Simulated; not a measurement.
The same ligand exchange along the group B, Al, Ga.

Gas-phase electronic energies from the program, PBE0-D4/def2-TZVP geometries. CBS: MP2 limit from def2 TZ/QZ plus the TZ coupled-cluster correction, frozen cores. This one scheme is used for every species. Functionals use def2-TZVPP. For Ga, Ti outer-core shells are correlated without core-valence functions, which leaves a few kJ/mol of doubt a bond. Scalar relativity is left out up to krypton. Each species was taken in one conformer, which may not be the lowest. Close contacts that the SMILES don't draw, and that count in the energies: Ga···O 2.20 Å in `O[Si](O)(O)[O][GaH2]`.

| reaction | ωB97M-V (kcal/mol) | CCSD(T)/CBS(def2) (kcal/mol) |
| --- | --- | --- |
| `BO[Si](O)(O)O` + `C[O][Ti]([OH])([O]C)[O]C` → `C[O][Ti]([O]C)([O]C)[O][Si](O)(O)O` + `BO` | -10.4 | -11.3 |
| `O[Si](O)(O)[O][AlH2]` + `C[O][Ti]([OH])([O]C)[O]C` → `C[O][Ti]([O]C)([O]C)[O][Si](O)(O)O` + `[OH][AlH2]` | -2.2 | -3.0 |
| `O[Si](O)(O)[O][GaH2]` + `C[O][Ti]([OH])([O]C)[O]C` → `C[O][Ti]([O]C)([O]C)[O][Si](O)(O)O` + `[OH][GaH2]` | -0.4 | -1.6 |

Largest T1 diagnostic: 0.022, for `C[O][Ti]([OH])([O]C)[O]C`.

Wall-clock times of runs on species here: PBE0-D4/def2-TZVP vibrational analysis (6 runs), 13 s to 6 min each. They ran on 2 to 4 threads of various AMD EPYC and Arm Neoverse processors (where recorded), plus one NVIDIA H100 GPU for one of the runs. Some shared hosts and GPUs; development build.
